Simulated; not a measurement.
Values are calculated unless marked as measured or tabulated.
All-electron atom: Te13+ in [Ar] 3d10 4s2 4p5 4d4 (not the ground configuration).

Level of theory: non-relativistic Kohn-Sham, PBE, spin-polarised, spherical densities, point nucleus; open shells are filled with parallel spins first (spin-orbit coupling, left out, can overturn this in heavy ions); relativity is left out, which matters for an element this heavy (a radial shooting solver on a logarithmic mesh with Libxc functionals).

Energy parts (hartree):
| part | energy |
|---|---|
| total | -6552.65717 |
| kinetic | 6550.68741 |
| electron-nucleus | -15157.14067 |
| Hartree | 2214.78080 |
| exchange-correlation | -160.98470 |

Orbitals (lengths in bohr, moments of r in powers of bohr; r(90%) holds 90 % of the orbital's charge):
| orbital | occ. | eigenvalue (hartree) | <r^2> | <1/r> | r(90%) |
|---|---|---|---|---|---|
| 1s up | 1 | -1127.666 | 0.001143 | 51.47 | 0.0520 |
| 1s down | 1 | -1127.652 | 0.001143 | 51.47 | 0.0520 |
| 2s up | 1 | -177.7649 | 0.01863 | 11.80 | 0.194 |
| 2s down | 1 | -177.6875 | 0.01863 | 11.80 | 0.194 |
| 2p up | 3 | -167.4782 | 0.01400 | 11.81 | 0.174 |
| 2p down | 3 | -167.4137 | 0.01400 | 11.81 | 0.174 |
| 3s up | 1 | -43.40874 | 0.1277 | 4.304 | 0.490 |
| 3s down | 1 | -43.36241 | 0.1274 | 4.306 | 0.490 |
| 3p up | 3 | -39.12158 | 0.1222 | 4.231 | 0.486 |
| 3p down | 3 | -39.06874 | 0.1219 | 4.232 | 0.486 |
| 3d up | 5 | -31.19108 | 0.1027 | 4.100 | 0.462 |
| 3d down | 5 | -31.11793 | 0.1025 | 4.101 | 0.462 |
| 4s up | 1 | -14.97240 | 0.6272 | 1.855 | 1.06 |
| 4s down | 1 | -14.67162 | 0.6290 | 1.855 | 1.07 |
| 4p up | 3 | -13.40213 | 0.6653 | 1.779 | 1.10 |
| 4p down | 2 | -13.10445 | 0.6687 | 1.777 | 1.11 |
| 4d up | 4 | -10.66742 | 0.7506 | 1.621 | 1.19 |
| 4d down | 0 | -10.38044 | 0.7593 | 1.616 | 1.20 |

The highest occupied level is 4d up at -290.28 eV. The spin density at the nucleus is -2.724 e/bohr^3 (1s -0.760, 2s -1.597, 3s -0.234, 4s -0.133). Spin moment in Bohr magnetons: 5. The electron density at the nucleus is 9.92e+04 e/bohr^3. The density falls to 0.001 e/bohr^3 at r = 1.94 bohr. Virial ratio -V/T = 2.00030. Summed over all electrons, <r^2> = 9.729 bohr^2, which gives a Langevin (diamagnetic) susceptibility term of -7.71 x 10^-6 cm^3/mol.

Run time: the run behind this needed 0.4 s (wall time) on one thread (processor not recorded).
